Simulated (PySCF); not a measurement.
Zr(Me)4 (C4H12Zr), SMILES [CH3][Zr]([CH3])([CH3])[CH3], multiplicity 1.

Geometry: PBE0-D3(BJ)/def2-SVP. The spin state was assumed, not searched. The def2 effective core potentials stand for the cores of Zr; spin–orbit coupling is left out.

Two levels are set side by side: PBE/def2-TZVP (PySCF) and ωB97X/def2-TZVP (PySCF). Same geometry, gas phase. Differences are taken from unrounded values.

| quantity | ωB97X |
|---|---|
| orbital gap (eV) | 11.36 |
| highest occupied level (eV) | -9.86 |
| lowest empty level (eV) | 1.50 |
| mean polarisability (bohr³) | 97.2 |

Task: What does PBE give, and how far is it from ωB97X? (Estimate from the structure and the level; the computed values follow.)

Result: 
```csv
quantity,PBE,PBE minus ωB97X
orbital gap (eV),4.37,-6.99
highest occupied level (eV),-6.10,3.76
lowest empty level (eV),-1.73,-3.23
mean polarisability (bohr³),104.4,7.2
```

PBE's occupied levels lie high since its potential decays too fast outside the molecule; exact exchange lowers them and widens the gap. Loosely held outer electrons make PBE densities more polarisable. Differences between two approximate levels are no errors against the true value.

Rough cost on one machine, each run with all the roots and properties that it gave: ωB97X against PBE within a factor of 2.
